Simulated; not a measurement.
Exchange energies: the exact (Fock) value of the Kohn-Sham orbitals and density-functional approximations, as 100 (|E| - |E exact|)/|E exact|, negative where the magnitude is too small. Species: Rh4+ [Kr] 4d5; Li+ [He]; B+ [He] 2s2; N4+ [He] 2s1; W21+ [Kr] 4d10 4f7. Calculated with a radial shooting solver on a logarithmic mesh with Libxc functionals: non-relativistic Kohn-Sham, LDA (Slater exchange, Perdew-Wang correlation), spin-polarised, spherical densities, point nucleus. Every spin shell is full or empty, so the densities are truly spherical. Functionals are evaluated on that one density, not self-consistently.

| functional | Rh4+ | Li+ | B+ | N4+ | W21+ |
|---|---|---|---|---|---|
| exact (hartree) | -132.536 | -1.62181 | -3.45925 | -4.64139 | -282.972 |
| LDA | -5.14 | -13.91 | -12.94 | -13.28 | -4.32 |
| PBE | -0.47 | -1.39 | -0.95 | -1.30 | -0.49 |
| PW91 | -0.05 | -1.08 | -0.62 | -0.99 | -0.10 |
| PW86 | -0.17 | +0.47 | +0.75 | +0.43 | -0.45 |
| B86b | -0.03 | -0.42 | -0.08 | -0.40 | -0.12 |
| G96 | +0.31 | +0.14 | -0.16 | -0.12 | +0.34 |
| APBE | +0.29 | +0.21 | +0.63 | +0.26 | +0.15 |
| TPSS | -0.27 | +0.34 | +0.50 | +0.36 | -0.48 |
| revTPSS | -0.92 | +0.30 | +0.30 | +0.23 | -1.00 |
| Tao-Mo | -0.81 | +0.49 | +0.66 | +0.48 | -0.93 |
| TASK | -2.28 | +0.36 | -2.51 | -1.61 | -1.93 |

Run times: 5 timed runs behind this took 0.11 to 0.28 s of wall time each (median 0.12 s), on one thread (processor not recorded).
